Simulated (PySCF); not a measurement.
**Astatine: a sound run and one with changed settings**

Sound run: At [Xe] 4f14 5d10 6s2 6p5, At+ [Xe] 4f14 5d10 6s2 6p4. Computed with PySCF 2.14 in cc-pVTZ-PP with ECP60MDF (5s4p3d1f, 39 functions), with a scalar-relativistic core potential. In the sound run the correlated levels freeze 5s2 5p6 5d10 outside the core potential. The sound run starts from symmetry-adapted Hartree-Fock orbitals and uses a fine grid where one is needed.

A second run was set up differently.

| species | method | sound run (hartree) | changed run (hartree) | converged |
| --- | --- | --- | --- | --- |
| At | UHF | -261.36006 | -261.36006 | yes |
| At | B3LYP | -262.56003 | -262.56003 | yes |
| At | PBE | -262.48852 | -262.48852 | yes |
| At | MP2 | -261.45870 | -261.45021 | yes |
| At | CCSD(T) | -261.47746 | -261.47746 | yes |
| At+ | UHF | -261.02801 | -261.02801 | yes |
| At+ | B3LYP | -262.18807 | -262.18807 | yes |
| At+ | PBE | -262.12155 | -262.12155 | yes |
| At+ | MP2 | -261.10179 | -261.09579 | yes |
| At+ | CCSD(T) | -261.11820 | -261.11820 | yes |

Ionisation energy of At:

| method | sound run (eV) | changed run (eV) |
| --- | --- | --- |
| UHF | 9.036 | 9.036 |
| B3LYP | 10.122 | 10.122 |
| PBE | 9.986 | 9.986 |
| MP2 | 9.712 | 9.644 |
| SCS-MP2 | 9.714 | 9.647 |
| CCSD | 9.747 | 9.747 |
| CCSD(T) | 9.776 | 9.776 |

Problem. What was changed?
A. a valence shell is frozen
B. level shift left on
C. all electrons correlated in a valence basis
D. too few SCF iterations

Solution. B. It used initial guess 1e, at most 50 SCF cycles, level shift 0.1 hartree. A level shift leaves the converged SCF energy unchanged but raises the virtual orbital energies, which shrinks MP2 if it is not removed.

Time and hardware: 20 of the runs behind this (PySCF) took 0.01 to 1.1 s of wall time each (median 0.39 s), on one thread of Arm Neoverse V2. The hosts were shared, so the times are rough. Work shared with other runs, such as the integrals, isn't counted.
